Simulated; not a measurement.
The numbers below are computed, except where a source is named.
Correlation energies from several functionals, in hartree. Species: Sb15+ [Kr]; Cn [Rn] 5f14 6d10 7s2. Code: a radial shooting solver on a logarithmic mesh with Libxc functionals. Model: non-relativistic Kohn-Sham, exchange-only PBE, spin-polarised, spherical densities, point nucleus. Every spin shell is full or empty, so the densities are truly spherical. Functionals are evaluated on that one density, not self-consistently.

functional    Sb15+       Cn
PW92        -3.8630  -12.201
PZ          -3.8656  -12.219
PW91        -2.1844  -7.9212
OP (B88)    -1.8964  -6.1719
TPSS        -1.9862  -7.4120
revTPSS     -2.0058  -7.4641
r2SCAN      -1.9953  -7.4727
B95         -2.5738  -9.2825
Tao-Mo      -1.9093  -7.2883

Run times: of two timed runs behind this, the shorter needed 0.14 s of wall time and the longer 0.31 s, on one thread (processor not recorded).
